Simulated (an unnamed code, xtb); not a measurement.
One start relaxed at several levels (xtb for GFN2-xTB, else the unnamed code in def2-TZVP with def2 ECPs; correlated levels with the program's default frozen cores; the unnamed code runs unrestricted): PbH3, start shape: trigonal planar.

```xyz
4

Pb     0.0000     0.0000     0.0000
H     -0.0950     1.3246    -1.2158
H     -1.4332    -0.3937     1.0164
H      1.5282    -0.9310     0.1995
```
Charge 0, spin multiplicity 2.

The start has about D3h symmetry, which a relaxation tends to keep; saddle points are then followed down their imaginary modes, and whether a run stops on one can hang on numerical noise. Bonds are judged by distance (1.2 times the sum of covalent radii, 1.32 for bridging hydrogen, 1.5 where pieces are held stiffly; atoms across a flat four-ring of two O, N, S or halogen bridges, and doubly bridged s-block atoms, are not joined).

The multiplicity alone is fixed; the levels may sit in different spatial states.

```csv
level,first stationary point,lowering from it (kcal/mol),final structure,point group,Pb–H bonds (Å),lowest mode (cm⁻¹),"rough cost (core-s, shared machine)"
GFN2-xTB,minimum,0.0,"same bonds, pyramidal, angles summing to 312°",C3v,1.846,640,-
HF,"first-order saddle, 881i cm⁻¹",10.6,"same bonds, pyramidal, angles summing to 328°",C3v,1.765,678,40
r2SCAN,"first-order saddle, 769i cm⁻¹",9.6,"same bonds, pyramidal, angles summing to 326°",C3v,1.785,614,70
MP2,"first-order saddle, 726i cm⁻¹",8.0,"same bonds, pyramidal, angles summing to 328°",C3v,1.752,631,80
CCSD(T),"first-order saddle, 783i cm⁻¹",9.0,___,C3v,___,___,900
```

Problem. Estimate the withheld CCSD(T) entries.

Solution. 
- CCSD(T), final structure: same bonds, pyramidal, angles summing to 327°
- CCSD(T), Pb–H bonds (Å): 1.774
- CCSD(T), lowest mode (cm⁻¹): 623

Spin–orbit coupling is left out, which matters for heavy atoms.
GFN2-xTB: The run left the plane of its flat start without a push: numerical noise or an electronic solution of lower symmetry broke it.
GFN2-xTB: This xTB method has no spin polarisation; the multiplicity only sets the occupations.
HF: At the end point <S²> = 0.76.
r2SCAN: At the end point <S²> = 0.75.
MP2, CCSD(T): At the end point <S²> of the reference = 0.76.
CCSD(T): Frozen orbitals beyond the core potentials: 4.
